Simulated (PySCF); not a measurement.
Isomers of C5H10FNSi2.

All values: PBE0/pcSseg-1 (PySCF) at GFN2-xTB geometries, gas phase, one conformer each.

Task: Rank by LUMO energy, lowest first.
A. `[CH3:1][SiH2:2][C@@H:3]([SiH3:4])/[C:5]([C:6]#[N:7])=[CH:8]\[F:9]` with C1–Si2–C3–Si4 -57°, Si2–C3–C5–C6 -73°
B. `[N:1]#[C:2][C:3]1([F:4])[SiH2:5][CH2:6][CH2:7][CH2:8][SiH2:9]1` with C2–C3–Si5–C6 -72°, C3–Si5–C6–C7 -56°, Si5–C6–C7–C8 68°, C6–C7–C8–Si9 -68°
C. `[N:1]#[C:2][C@@:3]1([SiH2:4][F:5])[CH2:6][CH2:7][CH2:8][SiH2:9]1` with C2–C3–Si4–F5 -176°, C2–C3–C6–C7 77°, C3–C6–C7–C8 52°, C6–C7–C8–Si9 -38°, C7–C8–Si9–C3 14°
D. `[CH3:1][C@H:2]([SiH3:3])[SiH2:4]/[C:5]([C:6]#[N:7])=[CH:8]\[F:9]` with C1–C2–Si4–C5 -175°, C2–Si4–C5–C6 85°
E. `[CH3:1][CH2:2][Si@@:3]1([F:4])[CH2:5][SiH2:6][C@H:7]1[C:8]#[N:9]` with C1–C2–Si3–F4 179°
F. `[CH2:1]=[CH:2][C@@H:3]([SiH2:4][C:5]#[N:6])[C@H:7]([F:8])[SiH3:9]` with C1–C2–C3–Si4 103°, C2–C3–Si4–C5 -70°, C2–C3–C7–F8 -91°

Result: D (-1.63 eV), A (-1.38 eV), B (-0.75 eV), F (-0.48 eV), E (-0.30 eV), C (-0.09 eV).

Task: Rank by the highest Hirshfeld charge on any atom, highest value first.
A. `[CH3:1][C:2]#[C:3]/[CH:4]=[CH:5]/[N:6]([SiH3:7])[SiH2:8][F:9]` with C4–C5–N6–Si7 178°, C5–N6–Si8–F9 -179°
B. `[CH3:1][SiH2:2][C@@H:3]([SiH3:4])/[C:5]([C:6]#[N:7])=[CH:8]\[F:9]` with C1–Si2–C3–Si4 -57°, Si2–C3–C5–C6 -73°
C. `[CH:1]#[C:2][Si@@H:3]([NH:4][SiH3:5])[C:6]1([F:7])[CH2:8][CH2:9]1` with C2–Si3–N4–Si5 -62°, C2–Si3–C6–F7 -95°
D. `[CH2:1]=[CH:2][C@@H:3]([SiH2:4][C:5]#[N:6])[C@H:7]([F:8])[SiH3:9]` with C1–C2–C3–Si4 103°, C2–C3–Si4–C5 -70°, C2–C3–C7–F8 -91°
E. `[CH3:1][CH2:2][Si@@:3]1([F:4])[CH2:5][SiH2:6][C@H:7]1[C:8]#[N:9]` with C1–C2–Si3–F4 179°
F. `[N:1]#[C:2][C@@:3]1([SiH2:4][F:5])[CH2:6][CH2:7][CH2:8][SiH2:9]1` with C2–C3–Si4–F5 -176°, C2–C3–C6–C7 77°, C3–C6–C7–C8 52°, C6–C7–C8–Si9 -38°, C7–C8–Si9–C3 14°

Result: E (+0.485 e), A (+0.461 e), F (+0.434 e), C (+0.406 e), D (+0.372 e), B (+0.345 e).

Task: Rank by the highest IAO charge on any atom, highest value first.
A. `[N:1]#[C:2][C@@:3]1([SiH2:4][F:5])[CH2:6][CH2:7][CH2:8][SiH2:9]1` with C2–C3–Si4–F5 -176°, C2–C3–C6–C7 77°, C3–C6–C7–C8 52°, C6–C7–C8–Si9 -38°, C7–C8–Si9–C3 14°
B. `[N:1]#[C:2][C@@:3]1([F:4])[CH2:5][CH2:6][CH2:7][SiH2:8][SiH2:9]1` with C2–C3–C5–C6 -172°, C3–C5–C6–C7 -76°, C5–C6–C7–Si8 70°, C6–C7–Si8–Si9 -51°
C. `[CH3:1][C:2]#[C:3]/[CH:4]=[CH:5]/[N:6]([SiH3:7])[SiH2:8][F:9]` with C4–C5–N6–Si7 178°, C5–N6–Si8–F9 -179°
D. `[CH2:1]=[CH:2][C@@H:3]([SiH2:4][C:5]#[N:6])[C@H:7]([F:8])[SiH3:9]` with C1–C2–C3–Si4 103°, C2–C3–Si4–C5 -70°, C2–C3–C7–F8 -91°
E. `[CH3:1][CH2:2][Si@@:3]1([F:4])[CH2:5][SiH2:6][C@H:7]1[C:8]#[N:9]` with C1–C2–Si3–F4 179°
F. `[CH:1]#[C:2][Si@@H:3]([NH:4][SiH3:5])[C:6]1([F:7])[CH2:8][CH2:9]1` with C2–Si3–N4–Si5 -62°, C2–Si3–C6–F7 -95°

Result: E (+1.354 e), C (+1.198 e), A (+1.109 e), F (+1.039 e), D (+0.764 e), B (+0.455 e).

All values together:

| SMILES | μ (D) | HOMO (eV) | LUMO (eV) | lowest IAO charge (e) | highest IAO charge (e) | lowest Hirshfeld charge (e) | highest Hirshfeld charge (e) |
| --- | --- | --- | --- | --- | --- | --- | --- |
| C[C@H]([SiH3])[SiH2]/C(C#N)=C\F | 2.89 | -8.07 | -1.63 | -0.637 (C) | +0.769 (Si) | -0.225 (N) | +0.343 (Si) |
| N#CC1(F)[SiH2]CCC[SiH2]1 | 4.60 | -8.13 | -0.75 | -0.544 (C) | +0.766 (Si) | -0.217 (N) | +0.347 (Si) |
| C[SiH2][C@@H]([SiH3])/C(C#N)=C\F | 2.13 | -7.54 | -1.38 | -0.718 (C) | +0.769 (Si) | -0.212 (C) | +0.345 (Si) |
| CC[Si@@]1(F)C[SiH2][C@H]1C#N | 3.74 | -8.05 | -0.30 | -0.863 (C) | +1.354 (Si) | -0.259 (C) | +0.485 (Si) |
| N#C[C@@]1(F)CCC[SiH2][SiH2]1 | 4.50 | -8.34 | -0.75 | -0.522 (C) | +0.455 (Si) | -0.209 (N) | +0.254 (Si) |
| N#C[C@@]1([SiH2]F)CCC[SiH2]1 | 2.91 | -8.32 | -0.09 | -0.550 (C) | +1.109 (Si) | -0.243 (N) | +0.434 (Si) |
| N#C[C@]1(F)CC[SiH2]C[SiH2]1 | 4.22 | -8.37 | -0.27 | -0.830 (C) | +0.770 (Si) | -0.246 (C) | +0.346 (Si) |
| C#C[Si@@H](N[SiH3])C1(F)CC1 | 0.82 | -7.57 | -0.35 | -0.936 (N) | +1.039 (Si) | -0.328 (N) | +0.406 (Si) |
| CC#C/C=C/N([SiH3])[SiH2]F | 1.06 | -5.90 | -0.18 | -0.732 (N) | +1.198 (Si) | -0.236 (N) | +0.461 (Si) |
| C=C[C@@H]([SiH2]C#N)[C@H](F)[SiH3] | 3.69 | -7.71 | -0.48 | -0.381 (C) | +0.764 (Si) | -0.202 (N) | +0.372 (Si) |

Conformers: `[CH3:1][C@H:2]([SiH3:3])[SiH2:4]/[C:5]([C:6]#[N:7])=[CH:8]\[F:9]` with C1–C2–Si4–C5 -175°, C2–Si4–C5–C6 85°; `[N:1]#[C:2][C:3]1([F:4])[SiH2:5][CH2:6][CH2:7][CH2:8][SiH2:9]1` with C2–C3–Si5–C6 -72°, C3–Si5–C6–C7 -56°, Si5–C6–C7–C8 68°, C6–C7–C8–Si9 -68°; `[CH3:1][SiH2:2][C@@H:3]([SiH3:4])/[C:5]([C:6]#[N:7])=[CH:8]\[F:9]` with C1–Si2–C3–Si4 -57°, Si2–C3–C5–C6 -73°; `[CH3:1][CH2:2][Si@@:3]1([F:4])[CH2:5][SiH2:6][C@H:7]1[C:8]#[N:9]` with C1–C2–Si3–F4 179°; `[N:1]#[C:2][C@@:3]1([F:4])[CH2:5][CH2:6][CH2:7][SiH2:8][SiH2:9]1` with C2–C3–C5–C6 -172°, C3–C5–C6–C7 -76°, C5–C6–C7–Si8 70°, C6–C7–Si8–Si9 -51°; `[N:1]#[C:2][C@@:3]1([SiH2:4][F:5])[CH2:6][CH2:7][CH2:8][SiH2:9]1` with C2–C3–Si4–F5 -176°, C2–C3–C6–C7 77°, C3–C6–C7–C8 52°, C6–C7–C8–Si9 -38°, C7–C8–Si9–C3 14°; `[N:1]#[C:2][C@:3]1([F:4])[CH2:5][CH2:6][SiH2:7][CH2:8][SiH2:9]1` with C2–C3–C5–C6 172°, C3–C5–C6–Si7 66°, C5–C6–Si7–C8 -55°, C6–Si7–C8–Si9 47°; `[CH:1]#[C:2][Si@@H:3]([NH:4][SiH3:5])[C:6]1([F:7])[CH2:8][CH2:9]1` with C2–Si3–N4–Si5 -62°, C2–Si3–C6–F7 -95°; `[CH3:1][C:2]#[C:3]/[CH:4]=[CH:5]/[N:6]([SiH3:7])[SiH2:8][F:9]` with C4–C5–N6–Si7 178°, C5–N6–Si8–F9 -179°; `[CH2:1]=[CH:2][C@@H:3]([SiH2:4][C:5]#[N:6])[C@H:7]([F:8])[SiH3:9]` with C1–C2–C3–Si4 103°, C2–C3–Si4–C5 -70°, C2–C3–C7–F8 -91°.

Time and hardware: 10 timed runs behind this (PBE0/pcSseg-1 NMR shielding; inputs of 19 atoms) took 28 s to 2.3 min of wall time each (median 81 s), on one thread of various AMD EPYC, Arm Neoverse and Intel Xeon processors. The hosts were shared with other jobs, which can slow a run.
